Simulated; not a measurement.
`C=CBC[SiH3]` + `CCO` → `C=COCC` + `BC[SiH3]`  (substitution at a C–B bond)

Gas-phase electronic energies from the program, PBE0-D4/def2-TZVP geometries. CCSD(T)/CBS adds triple-zeta CCSD(T) − MP2 to the extrapolated MP2 energy (def2 sets, frozen cores). Functionals use def2-TZVPP. One conformer a species, not always the lowest.

```
             level  ΔE (kcal/mol)  difference from CCSD(T)/CBS
            PBE-D4           13.0                         -2.2
         r2SCAN-D4           12.7                         -2.5
           ωB97X-V           12.7                         -2.5
           ωB97M-V           13.7                         -1.5
            B2PLYP           13.5                         -1.7
               PBE           12.6                         -2.6
              PBE0           13.3                         -1.9
SCS-MP2/def2-TZVPP           14.5                         -0.7
SCS-MP2/def2-QZVPP           14.9                         -0.3
    CCSD/CBS(def2)           15.3                          0.1
       CCSD(T)/CBS           15.2                            0
```

Largest T1 diagnostic among the species: 0.012.

From PBE to PBE0 (25 % exact exchange), in def2-TZVPP and without D4, ΔE moves by +0.7 kcal/mol. The D4 term adds +0.7 kcal/mol with B3LYP and +0.4 kcal/mol with PBE0; it sums over pairs of atoms, weighted by their polarisabilities, and B3LYP, whose exchange is more repulsive, gets the larger term.

B3LYP here is the variant with VWN-RPA as its local correlation; programs differ in this.

CCSD(T)/CBS has its own doubt, a few kJ/mol and more with outer-core shells, so smaller differences from it don't rank the levels.

Wall times of runs on species here (9 to 14 atoms): PBE0-D4/def2-TZVPP single point (4 runs), 2.2 to 3.5 s each; r2SCAN-D4/def2-TZVPP single point (4 runs), 3.2 to 6 s each; B97M-V/def2-TZVPP single point (3 runs), 5.5 to 11 s each; wB97M-V/def2-TZVPP single point (4 runs), 7 to 14 s each; MP2/def2-QZVPP single point (4 runs), 15 to 38 s each; CCSD(T)/def2-TZVPP single point (4 runs), 30 s to 3.7 min each. They ran on 2 to 4 threads of Arm Neoverse V1 (where recorded). Some hosts were shared, and the program was a development build.
